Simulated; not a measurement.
Two members of one family (Same ligands, another metal), computed with an electronic-structure code in the gas phase. The two geometries come from different levels. HOMO and LUMO are taken over both spins. Binding counts from free atoms in the multiplicity of their measured ground term, without zero-point energy. A dash marks a value that wasn't run or was left out as unsound. The structures are stationary points that may keep the symmetry of their start.

First: ScMe3 (singlet, charge 0, PBE0-D4/def2-SVP geometry).

```xyz
13

Sc    0.002   -0.001    0.002
C     0.762    1.649   -1.206
H    -0.043    2.256   -1.659
H     1.400    1.286   -2.035
H     1.397    2.337   -0.615
C     1.384   -1.285    1.094
H     1.339   -2.332    0.731
H     1.144   -1.329    2.173
H     2.438   -0.960    1.007
C    -2.145   -0.359    0.118
H    -2.411   -1.193    0.794
H    -2.571   -0.602   -0.876
H    -2.695    0.534    0.472
```

| level | HOMO (eV) | LUMO (eV) | gap (eV) | binding per atom (eV) |
| --- | --- | --- | --- | --- |
| PBE-D4/def2-SVP | -5.30 | -2.66 | 2.63 | 3.78 |
| PBE-D4/def2-TZVP | -5.41 | -2.78 | 2.63 | – |
| r2SCAN-D4/def2-TZVP | -5.65 | -2.42 | 3.23 | – |
| PBE0-D4/def2-SVP | -6.68 | -1.73 | 4.95 | 3.72 |
| PBE0-D4/def2-TZVP | -6.72 | -1.79 | 4.93 | 3.70 |

Metal–donor distances: 3 × C 2.18 Å.

Second: TiMe3 (doublet, charge 0, PBE-D4/def2-SVP geometry).

```xyz
13

Ti    0.115    0.196   -0.384
C    -1.957    0.193   -0.485
H    -2.420    0.806    0.318
H    -2.381   -0.833   -0.455
H    -2.214    0.652   -1.471
C     1.017   -1.665   -0.543
H     1.765   -1.844    0.259
H     1.550   -1.662   -1.526
H     0.277   -2.493   -0.549
C     0.938    1.469    1.032
H     1.720    0.971    1.644
H     0.171    1.910    1.704
H     1.418    2.298    0.456
```

Problem. Estimate the same table for the second.

Solution. 
```
              level  HOMO (eV)  LUMO (eV)  gap (eV)  binding per atom (eV)
    PBE-D4/def2-SVP      -3.78      -2.54      1.25                   3.81
   PBE-D4/def2-TZVP      -3.92      -2.69      1.22                      –
r2SCAN-D4/def2-TZVP      -4.31      -2.33      1.98                      –
   PBE0-D4/def2-SVP      -5.54      -1.06      4.49                   3.72
  PBE0-D4/def2-TZVP      -5.56      -1.18      4.38                   3.70
```

Metal–donor distances: 3 × C 2.07 Å.

Wall-clock times with 13 atoms in the input: PBE-D4/def2-SVP single point (2 runs), 2.3 to 4.3 s each; PBE-D4/def2-TZVP single point (3 runs), 1.9 to 4.4 s each; PBE0-D4/def2-SVP single point (2 runs), 3.1 to 5.5 s each; PBE0-D4/def2-TZVP single point (5 runs), 2.6 to 31 s each; r2SCAN-D4/def2-TZVP single point (3 runs), 7 to 29 s each; PBE-D4/def2-SVP relaxation, 27 s; PBE0-D4/def2-SVP relaxation, 28 s. They ran on 4 threads of Arm Neoverse V1 or Intel Xeon at 2.5 GHz. Launch command of the longest: `dft run in.yaml --threads 4 --pin off --events-out ev --progress --plain --max-ram 3916MiB`. This isn't a like-for-like benchmark. The hosts were shared, and the program was a development build.
